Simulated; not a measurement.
All-electron atom: Bk XXVI in [Xe] 4f14 5d4 (the NIST ground configuration).

Calculated with a radial shooting solver on a logarithmic mesh with Libxc functionals: non-relativistic Kohn-Sham, LB94 model potential, spin-polarised, spherical densities, point nucleus; open shells are filled with parallel spins first (spin-orbit coupling, left out, can overturn this in heavy ions); relativity is left out, which matters for an element this heavy.

Energy parts (eV):
part                   energy
kinetic             786521.42
electron-nucleus  -1818463.59
Hartree             258660.54
(The LB94 potential has no energy functional, so no total or exchange-correlation energy is given.)

Orbitals (lengths in bohr, moments of r in powers of bohr; <r^-3> diverges for s and p1/2; r(max) is where P^2 peaks):
orbital  occ.  eigenvalue (eV)       <r^4>      <r>  <r^-3>   r(max)
1s up       1        -113028.3   2.638e-07  0.01557       -  0.01035
1s down     1        -113028.4   2.638e-07  0.01557       -  0.01035
2s up       1        -20368.70  0.00004087  0.06502       -  0.05588
2s down     1        -20367.98  0.00004086  0.06502       -  0.05588
2p up       3        -19772.15  0.00002522  0.05478   33330  0.04320
2p down     3        -19771.76  0.00002522  0.05478   33340  0.04320
3s up       1        -5704.680    0.001285   0.1610       -   0.1504
3s down     1        -5704.436    0.001285   0.1610       -   0.1504
3p up       3        -5407.683    0.001107   0.1525    7649   0.1408
3p down     3        -5407.282    0.001107   0.1525    7647   0.1408
3d up       5        -4851.394   0.0006972   0.1317    1402   0.1094
3d down     5        -4850.525   0.0006973   0.1318    1402   0.1094
4s up       1        -1939.058     0.02346   0.3393       -   0.3255
4s down     1        -1938.635     0.02353   0.3396       -   0.3256
4p up       3        -1798.523     0.02372   0.3374    2039   0.3215
4p down     3        -1798.053     0.02378   0.3377    2034   0.3217
4d up       5        -1535.715     0.02359   0.3307   348.0   0.3078
4d down     5        -1535.182     0.02365   0.3310   347.4   0.3080
4f up       7        -1170.455     0.02122   0.3113   93.68   0.2566
4f down     7        -1170.024     0.02127   0.3115   93.56   0.2566
5s up       1        -865.9228      0.3061   0.6540       -   0.6413
5s down     1        -864.0355      0.3032   0.6520       -   0.6397
5p up       3        -806.0026      0.3397   0.6688   607.6   0.6535
5p down     3        -803.9269      0.3364   0.6667   616.1   0.6517
5d up       4        -697.6849      0.4210   0.7002   96.79   0.6786
5d down     0        -695.3340      0.4170   0.6979   98.35   0.6763
6s up       0        -499.1338       2.345    1.096       -    1.128
6s down     0        -497.0932       2.362    1.099       -    1.128
6p up       0        -470.5517       2.651    1.128   262.0    1.161
6p down     0        -468.6581       2.673    1.131   259.9    1.162

The highest occupied level is 5d up at -697.68 eV. The density falls to 0.001 e/bohr^3 at r = 1.61 bohr. The electron density at the nucleus is 6.602e+05 e/bohr^3. Summed over all electrons, <r^2> = 10.44 bohr^2, which gives a Langevin (diamagnetic) susceptibility term of -8.27 x 10^-6 cm^3/mol. Spin moment in Bohr magnetons: 4.

The run behind this took 0.3 s of wall time on one thread (processor not recorded).
